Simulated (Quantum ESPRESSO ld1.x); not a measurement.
ld1.x (Quantum ESPRESSO 7.5) input

```
 &input
    zed=86.0,
    iswitch=1,
    rel=2,
    dft='PW86PBE',
    config='[Hg] 6p5',
    rel_dist='average',
    verbosity='high',
    lsmall=.true.,
    prefix='ld1',
    max_out_wfc=37,
    file_charge='ld1.rho',
 /
```

Command: `OMP_NUM_THREADS=1 ld1.x < ld1.in > ld1.out`

Output (excerpt):

```
     Program LD1 v.7.5 starts

     --------------------------- All-electron run ----------------------------

     dirac relativistic calculation

     atomic number is 86.00
     dft =PW86PBE   lsd =0 sic =0 latt =0  beta=0.20 tr2=1.0E-14
     Exchange-correlation= PW86PBE
                           (   1   4  21   4   0   0   0)
     mesh =2133 r(mesh) =  99.64887 a.u. xmin = -8.00 dx = 0.00800
     1 Ry =  13.60569312 eV, c = 137.03599908

     n l j   nl                  e(Ry)          e(Ha)          e(eV)
     Spin orbit split results
     1 0 0.5 1S 1( 2.00)   -7237.899243424   -3618.949621712 -98476.6359612
     2 0 0.5 2S 1( 2.00)   -1317.052699397    -658.526349698 -17919.4148548
     2 1 0.5 2P 1( 2.00)   -1266.611031056    -633.305515528 -17233.1209947
     2 1 1.5 2P 1( 4.00)   -1064.362716709    -532.181358355 -14481.3924951
     3 0 0.5 3S 1( 2.00)    -323.499095454    -161.749547727  -4401.4294183
     3 1 0.5 3P 1( 2.00)    -300.723639760    -150.361819880  -4091.5535574
     3 1 1.5 3P 1( 4.00)    -254.972740438    -127.486370219  -3469.0808611
     4 0 0.5 4S 1( 2.00)     -77.684790208     -38.842395104  -1056.9554159
     4 1 0.5 4P 1( 2.00)     -67.654985692     -33.827492846   -920.4929736
     4 1 1.5 4P 1( 4.00)     -56.172770220     -28.086385110   -764.2694735
     3 2 1.5 3D 1( 4.00)    -218.244498687    -109.122249344  -2969.3676749
     3 2 2.5 3D 1( 6.00)    -208.677070964    -104.338535482  -2839.1961893
     5 0 0.5 5S 1( 2.00)     -15.430120446      -7.715060223   -209.9374836
     5 1 0.5 5P 1( 2.00)     -11.812156275      -5.906078137   -160.7125734
     5 1 1.5 5P 1( 4.00)      -9.428800447      -4.714400224   -128.2853654
     4 2 1.5 4D 1( 4.00)     -40.013698912     -20.006849456   -544.4141081
     4 2 2.5 4D 1( 6.00)     -37.875709150     -18.937854575   -515.3252755
     6 0 0.5 6S 1( 2.00)      -2.237731232      -1.118865616    -30.4458844
     5 2 1.5 5D 1( 4.00)      -4.255149027      -2.127574514    -57.8942519
     5 2 2.5 5D 1( 6.00)      -3.931976907      -1.965988453    -53.4972712
     4 3 2.5 4F 1( 6.00)     -16.813598575      -8.406799288   -228.7606625
     4 3 3.5 4F 1( 8.00)     -16.296778592      -8.148389296   -221.7289684
     6 1 0.5 6P 1( 1.67)      -1.375940298      -0.687970149    -18.7206214
     6 1 1.5 6P 1( 3.33)      -1.090628092      -0.545314046    -14.8387511
     Averaged results
     1 0     1S 1( 2.00)   -7237.899243424   -3618.949621712 -98476.6359612
     2 0     2S 1( 2.00)   -1317.052699397    -658.526349698 -17919.4148548
     2 1     2P 1( 6.00)   -1131.778821492    -565.889410746 -15398.6353283
     3 0     3S 1( 2.00)    -323.499095454    -161.749547727  -4401.4294183
     3 1     3P 1( 6.00)    -270.223040212    -135.111520106  -3676.5717599
     4 0     4S 1( 2.00)     -77.684790208     -38.842395104  -1056.9554159
     4 1     4P 1( 6.00)     -60.000175377     -30.000087689   -816.3439735
     3 2     3D 1(10.00)    -212.504042053    -106.252021027  -2891.2647836
     5 0     5S 1( 2.00)     -15.430120446      -7.715060223   -209.9374836
     5 1     5P 1( 6.00)     -10.223252390      -5.111626195   -139.0944347
     4 2     4D 1(10.00)     -38.730905055     -19.365452527   -526.9608086
     6 0     6S 1( 2.00)      -2.237731232      -1.118865616    -30.4458844
     5 2     5D 1(10.00)      -4.061245755      -2.030622877    -55.2560634
     4 3     4F 1(14.00)     -16.518272870      -8.259136435   -224.7425516
     6 1     6P 1( 5.00)      -1.185732161      -0.592866080    -16.1327079

     final scf error:  8.8E-15 reached in  26 iterations

     Etot =  -47242.520997 Ry,  -23621.260499 Ha, -642767.243043 eV

     Ekin =   56086.640092 Ry,   28043.320046 Ha,  763097.613390 eV
     Encl = -120408.717090 Ry,  -60204.358545 Ha,-1638244.054054 eV
     Eh   =   17928.451789 Ry,    8964.225894 Ha,  243929.013206 eV
     Exc  =    -848.895788 Ry,    -424.447894 Ha,  -11549.815585 eV

     normalization and overlap integrals

     s(1S/1S) =  1.000000  <r> =   0.0150  <r2> =    0.0003  r(max) =   0.0091
     LC norm =  0.89079851 + SC norm =  0.10920149 =  1.00000000
     s(2S/2S) =  1.000000  <r> =   0.0625  <r2> =    0.0047  r(max) =   0.0536
     LC norm =  0.97460433 + SC norm =  0.02539567 =  1.00000000
     s(2P/2P) =  1.000000  <r> =   0.0510  <r2> =    0.0033  r(max) =   0.0395
     LC norm =  0.97451907 + SC norm =  0.02548093 =  1.00000000
     s(2P/2P) =  1.000000  <r> =   0.0605  <r2> =    0.0045  r(max) =   0.0472
     LC norm =  0.97792121 + SC norm =  0.02207879 =  1.00000000
     s(3S/3S) =  1.000000  <r> =   0.1624  <r2> =    0.0303  r(max) =   0.1504
     LC norm =  0.99137880 + SC norm =  0.00862120 =  1.00000000
     s(3P/3P) =  1.000000  <r> =   0.1532  <r2> =    0.0275  r(max) =   0.1400
     LC norm =  0.99143962 + SC norm =  0.00856038 =  1.00000000
     s(3P/3P) =  1.000000  <r> =   0.1703  <r2> =    0.0337  r(max) =   0.1566
     LC norm =  0.99243013 + SC norm =  0.00756987 =  1.00000000
     s(4S/4S) =  1.000000  <r> =   0.3563  <r2> =    0.1434  r(max) =   0.3374
     LC norm =  0.99697017 + SC norm =  0.00302983 =  1.00000000
     s(4P/4P) =  1.000000  <r> =   0.3563  <r2> =    0.1445  r(max) =   0.3348
     LC norm =  0.99707227 + SC norm =  0.00292773 =  1.00000000
     s(4P/4P) =  1.000000  <r> =   0.3913  <r2> =    0.1740  r(max) =   0.3685
     LC norm =  0.99744979 + SC norm =  0.00255021 =  1.00000000
     s(3D/3D) =  1.000000  <r> =   0.1475  <r2> =    0.0255  r(max) =   0.1222
     LC norm =  0.99254577 + SC norm =  0.00745423 =  1.00000000
     s(3D/3D) =  1.000000  <r> =   0.1526  <r2> =    0.0272  r(max) =   0.1261
     LC norm =  0.99280415 + SC norm =  0.00719585 =  1.00000000
     s(5S/5S) =  1.000000  <r> =   0.7701  <r2> =    0.6635  r(max) =   0.7216
     LC norm =  0.99912211 + SC norm =  0.00087789 =  1.00000000
     s(5P/5P) =  1.000000  <r> =   0.8124  <r2> =    0.7420  r(max) =   0.7510
     LC norm =  0.99921209 + SC norm =  0.00078791 =  1.00000000
     s(5P/5P) =  1.000000  <r> =   0.8957  <r2> =    0.9019  r(max) =   0.8201
     LC norm =  0.99933413 + SC norm =  0.00066587 =  1.00000000
     s(4D/4D) =  1.000000  <r> =   0.3923  <r2> =    0.1776  r(max) =   0.3569
     LC norm =  0.99765756 + SC norm =  0.00234244 =  1.00000000
     s(4D/4D) =  1.000000  <r> =   0.4032  <r2> =    0.1874  r(max) =   0.3656
     LC norm =  0.99775294 + SC norm =  0.00224706 =  1.00000000
     s(6S/6S) =  1.000000  <r> =   1.8443  <r2> =    3.8183  r(max) =   1.6449
     LC norm =  0.99982783 + SC norm =  0.00017217 =  1.00000000
     s(5D/5D) =  1.000000  <r> =   1.0567  <r2> =    1.2774  r(max) =   0.9173
     LC norm =  0.99951978 + SC norm =  0.00048022 =  1.00000000
     s(5D/5D) =  1.000000  <r> =   1.0909  <r2> =    1.3625  r(max) =   0.9471
     LC norm =  0.99954660 + SC norm =  0.00045340 =  1.00000000
     s(4F/4F) =  1.000000  <r> =   0.4044  <r2> =    0.1937  r(max) =   0.3191
     LC norm =  0.99810403 + SC norm =  0.00189597 =  1.00000000
     s(4F/4F) =  1.000000  <r> =   0.4102  <r2> =    0.1992  r(max) =   0.3242
     LC norm =  0.99814316 + SC norm =  0.00185684 =  1.00000000
     s(6P/6P) =  1.000000  <r> =   2.1603  <r2> =    5.2854  r(max) =   1.8695
     LC norm =  0.99987711 + SC norm =  0.00012289 =  1.00000000
     s(6P/6P) =  1.000000  <r> =   2.4481  <r2> =    6.7894  r(max) =   2.0910
     LC norm =  0.99990549 + SC norm =  0.00009451 =  1.00000000

     LC charge = 84.37119482 + SC charge =  0.62880518 = 85.00000000

     ------------------------ End of All-electron run ------------------------
```

Run on one thread of a shared host, so times are rough (Intel(R) Xeon(R) Processor @ 2.60GHz): 0.67 s of CPU time, 1 s wall, 26 iterations on 2133 mesh points.
